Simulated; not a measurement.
Compare A (`C=NC[SiH2]C`) with its isomer B (`CC(=N)C[SiH3]`).

Gas-phase electronic energies from the program, PBE0-D4/def2-TZVP geometries. CBS: MP2 limit from def2 TZ/QZ plus the TZ coupled-cluster correction, frozen cores. DFT in def2-TZVPP. B3LYP here is the variant with VWN-RPA as its local correlation; programs differ in this. One conformer a species, not always the lowest.

A:

```xyz
14

C    -1.318   -1.877   -1.003
N    -0.285   -1.432   -0.438
C     0.389   -0.305   -1.019
Si    0.161    1.210    0.097
C     0.777    0.872    1.825
H    -1.714   -1.468   -1.944
H    -1.854   -2.712   -0.554
H     0.050   -0.068   -2.041
H     1.464   -0.515   -1.058
H     0.905    2.344   -0.522
H    -1.287    1.558    0.113
H     1.849    0.662    1.821
H     0.600    1.728    2.480
H     0.263    0.003    2.242
```

B:

```xyz
14

C     0.393    0.943   -1.421
C     0.716    0.566   -0.004
N     1.166    1.358    0.880
C     0.458   -0.861    0.370
Si   -1.313   -1.119    0.967
H     0.507    2.015   -1.585
H    -0.630    0.652   -1.677
H     1.055    0.410   -2.110
H     1.272    2.298    0.501
H     1.121   -1.147    1.189
H     0.633   -1.532   -0.476
H    -1.551   -0.356    2.217
H    -2.279   -0.662   -0.069
H    -1.547   -2.566    1.218
```

Problem. Which isomer does CCSD(T)/CBS put lower? Give the gap. (Best estimate.)

Solution. The program gave: B, by 22.2 kJ/mol.

Problem. Give E(B) − E(A) in kJ/mol with B3LYP, MP2/def2-TZVPP, CCSD/def2-TZVPP, HF/def2-TZVPP, PBE0-D4, r2SCAN-D4, B3LYP-D4. (Estimate.)

Solution. The calculation gave: B3LYP -16.7, MP2/def2-TZVPP -23.3, CCSD/def2-TZVPP -22.2, HF/def2-TZVPP -23.5, PBE0-D4 -22.7, r2SCAN-D4 -21.7, B3LYP-D4 -19.0. None reverses the order clearly.

Largest T1 diagnostic: 0.012.

From PBE to PBE0 (25 % exact exchange), in def2-TZVPP and without D4, E(B) − E(A) moves by −3.2 kJ/mol.

Wall-clock times of runs on species here (14 atoms): PBE0-D4/def2-TZVPP single point (2 runs), 3.4 to 5.5 s each; r2SCAN-D4/def2-TZVPP single point (2 runs), 3.9 to 7.5 s each; B3LYP-D4/def2-TZVPP single point (2 runs), 5.5 to 8.5 s each; PBE0-D4/def2-TZVP relaxation (2 runs), 32 to 47 s each; PBE0-D4/def2-TZVP vibrational analysis, 2.8 min; CCSD(T)/def2-TZVPP single point (2 runs), 2.7 to 5.3 min each. They ran on 4 threads of Arm Neoverse V1 or virtual AMD Turin. The hosts were shared with other jobs. The program was a development build.
